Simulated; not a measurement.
One molecule, several partners

SiH₃Cl (SMILES [SiH3]Cl) beside different partners, each pair relaxed from a docking trial to one local arrangement, named by its closest contact against the van der Waals radii; a more strongly bound one may exist. Pairs that react, share a proton or have a doubtful reference are left out. Counterpoise interaction energies from the frozen fragments; negative means bound. Gas-phase electronic energies, without zero-point energy, by CCSD(T) at an estimated basis limit (MP2 extrapolated from triple and quadruple zeta, plus CCSD(T) − MP2 in triple zeta); the program, def2-TZVPPD and QZVPPD, frozen cores, on PBE0-D4/def2-TZVP structures. Extrapolation: Hartree–Fock as exp(−7.88 √X), correlation as X^−2.97.

```
             partner  closest contact, atom of SiH₃Cl first (Å)  interaction energy (kcal/mol)
                 HCN                                Si···N 3.62                          -2.39
CHF₃ (SMILES FC(F)F)                                Si···F 3.44                          -2.25
                 NH₃                                Si···N 3.00                              ?
   C₂H₂ (SMILES C#C)                                Si···C 3.70                          -1.79
                SiH₄                                Si···H 2.90                          -1.30
                  HF                                Cl···H 2.25                          -3.41
```

**Question.** What is the interaction energy with NH₃? (To be estimated.)

**Answer.** Computed: -3.60 kcal/mol. It counts from the two fragments frozen as in the pair.

**Question.** Which of these pairs would not bind at these structures without electron correlation? (A judgement: the text doesn't fix the answer.)

**Answer.** By the calculation: C₂H₂ (SMILES C#C), SiH₄: the Hartree–Fock interaction is repulsive at this distance, so correlation does the binding there; at its own, longer distance Hartree–Fock may still bind a polar pair.

The T1 diagnostic stays at or below 0.015.

For scale, one of the runs: CCSD(T)/def2-TZVPPD, 324 basis functions (an equivalent command: `dft run in.yaml --threads 2 --backend cuda`). Hardware: 2 CPU threads and a share of one NVIDIA H100, shared host. Wall time 16 s; peak host memory 0.84 GiB.
